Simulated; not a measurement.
`CCOB(C)F` + `O=COCO` → `COCOC=O` + `CCOBF`  (substitution at a C–B bond)

Computed with an electronic-structure code on PBE0-D4/def2-TZVP structures; ΔE is electronic, products minus reactants. CBS: MP2 limit from def2 TZ/QZ plus the TZ coupled-cluster correction, frozen cores. Functionals use def2-TZVPP. One conformer a species, not always the lowest.

Question: Is it downhill or uphill in electronic energy at CCSD(T)/CBS, and by how much? (Estimate.)

Answer: Computed: Uphill: ΔE = +107.9 kJ/mol.

Question: What do these levels give: PBE-D4, ωB97X-V, B2PLYP, CCSD/def2-TZVPP, SCS-MP2/def2-QZVPP, HF/CBS(def2)? (Best estimate.)

Answer: the program gave: PBE-D4 105.5, ωB97X-V 102.8, B2PLYP 102.1, CCSD/def2-TZVPP 104.8, SCS-MP2/def2-QZVPP 102.5, HF/CBS(def2) 92.1 kJ/mol.

Largest T1 diagnostic among the species: 0.015.

In def2-TZVPP, CCSD(T) changes the Hartree–Fock value by +12.5 kJ/mol (the triples alone add +0.8 kJ/mol) and MP2 changes it by +15.6 kJ/mol.

Wall-clock times of runs on species here: PBE0-D4/def2-TZVP vibrational analysis (3 runs), 2 to 4.2 min each. They ran on 2 to 4 threads of Intel Xeon Platinum 8259CL (where recorded). Some shared hosts; development build.
